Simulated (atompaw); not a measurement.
## How hard is this fluorine (F) PAW (atompaw) potential?

| Item | Value |
| --- | --- |
| Element | F (Z = 9) |
| Generator | atompaw 4.2.0.5 |
| Type | PAW |
| Functional | LDA (PW92) |
| Relativity | non-relativistic |
| Frozen core | [He] |
| Valence charge | 7 |
| Reference configuration | 2s1.75 2p5.25 |
| Partial waves | 2s (bound): rc 0.75 bohr; 2s channel at 0.35 Ry: rc 0.75 bohr; 2p (bound): rc 1.30 bohr; 2p channel at -0.1 Ry: rc 1.30 bohr |
| Local potential | troulliermartins scheme with l = 2 at 0 Ry, radius 1.10 bohr |
| Core correction | smooth core density matched at 1.15 bohr |
| Augmentation charge | gaussian compensation charge, radius 1.15 bohr; PAW radius 1.30 bohr; waves and projectors: custom rrkj vanderbiltortho |

The pseudo-atom Hamiltonian at the reference potential is diagonalised in spherical Bessel functions j_l(qr) that vanish at 20 bohr, with q² up to the cutoff. All-electron valence levels (Ry): 2s -2.1823, 2p -0.8384.

Q: How do the lowest levels (Ry) of each channel move with the cutoff, and are there ghosts?

A:

```
cutoff (Ry)     s #1     s #2     p #1    p #2    d #1    d #2    f #1    f #2  Σ f·Δε (mRy)
          8  -1.9982  -0.0009  -0.0723  0.0529  0.0806  0.1942  0.1211  0.2658        4344.4
         12  -2.1303  -0.0037  -0.2489  0.0475  0.0806  0.1942  0.1211  0.2658        3185.9
         21  -2.1742  -0.0047  -0.6494  0.0441  0.0806  0.1941  0.1211  0.2658        1006.7
         30  -2.1748  -0.0048  -0.8085  0.0433  0.0806  0.1941  0.1211  0.2658         170.3
         45  -2.1788  -0.0049  -0.8378  0.0432  0.0806  0.1941  0.1211  0.2658           9.6
         55  -2.1810  -0.0049  -0.8380  0.0432  0.0806  0.1941  0.1211  0.2658           4.3
         80  -2.1820  -0.0049  -0.8384  0.0432  0.0806  0.1941  0.1211  0.2658           1.0
        100  -2.1820  -0.0049  -0.8384  0.0432  0.0806  0.1941  0.1211  0.2658           0.7
        400  -2.1823  -0.0049  -0.8384  0.0432  0.0806  0.1941  0.1211  0.2658           0.0
```

Result: no extra level below or beside the all-electron valence levels (s, p, d, f tested); 10 mRy is reached at 45 Ry and 1 mRy at 80 Ry.

The atompaw run behind this needed 0.35 s of wall time on one thread (processor not recorded).
